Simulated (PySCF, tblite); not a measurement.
Isomers of C5H8FNSi. Calculated harmonic vibrations of the isolated species, GFN2-xTB (tblite), most abundant isotopes, no scaling. Errors from tens to a few hundred cm⁻¹ against measured bands are possible. Modes of hydrogen on silicon can be 10 to 20 % off. One conformer each.

Electronic energies: PBE0/pcSseg-1 single points on the GFN2-xTB geometries (PySCF, gas phase).

| SMILES | electronic energy, lowest = 0 (kcal/mol) |
| --- | --- |
| C[C@H]([SiH3])/C(C#N)=C/F | 18.8 |
| N#C[C@]1(F)CCC[SiH2]1 | 0.0 |
| C#C[C@@H]1C[Si@H](CF)N1 | 38.9 |

Q: How do GFN2-xTB zero-point energies change the relative energies?

A: 
| SMILES | ZPE (kcal/mol) | of it from modes above 1550 cm⁻¹ | electronic (kcal/mol) | with ZPE, lowest = 0 (kcal/mol) | lowest mode (cm⁻¹) | rings |
| --- | --- | --- | --- | --- | --- | --- |
| N#C[C@]1(F)CCC[SiH2]1 | 73.4 | 35.7 | 0.0 | 0.0 | 68 | 1 |
| C[C@H]([SiH3])/C(C#N)=C/F | 70.1 | 37.2 | 18.8 | 15.6 | 40 | 0 |
| C#C[C@@H]1C[Si@H](CF)N1 | 72.9 | 37.5 | 38.9 | 38.4 | 33 | 1 |

The zero-point energies span 3.3 kcal/mol, from `C[C@H]([SiH3])/C(C#N)=C/F` to `N#C[C@]1(F)CCC[SiH2]1`. The order is unchanged.

Q: And how do the electronic energies of GFN2-xTB itself compare?

A: `N#C[C@]1(F)CCC[SiH2]1` 0.0; `C[C@H]([SiH3])/C(C#N)=C/F` 14.9; `C#C[C@@H]1C[Si@H](CF)N1` 27.1 kcal/mol, lowest = 0. Against the energies above, taken from the same isomer `N#C[C@]1(F)CCC[SiH2]1`, the largest difference is 11.8 kcal/mol.

Q: What do entropy and thermal enthalpy add at 298.15 K and 1 bar (rigid rotor, harmonic oscillator, one conformer each)?

A: 
```json
{"SMILES": "N#C[C@]1(F)CCC[SiH2]1", "point group": "C1", "symmetry number": "1", "S (cal/(mol K))": "90.7", "H − H(0) (kcal/mol)": "6.07", "ZPE + H − H(0) − TS (kcal/mol)": "52.4"}
{"SMILES": "C[C@H]([SiH3])/C(C#N)=C/F", "point group": "C1", "symmetry number": "1", "S (cal/(mol K))": "99.3", "H − H(0) (kcal/mol)": "7.06", "ZPE + H − H(0) − TS (kcal/mol)": "47.6"}
{"SMILES": "C#C[C@@H]1C[Si@H](CF)N1", "point group": "C1", "symmetry number": "1", "S (cal/(mol K))": "98.3", "H − H(0) (kcal/mol)": "6.72", "ZPE + H − H(0) − TS (kcal/mol)": "50.3"}
```

Wall time of the runs with 16 atoms in the input: PBE0/pcSseg-1 NMR shielding in PySCF (3 runs), 30 s to 1.9 min each. They ran on one thread of Arm Neoverse V1 or Intel Xeon at 2.5 GHz. The hosts were shared with other jobs, which can slow a run.
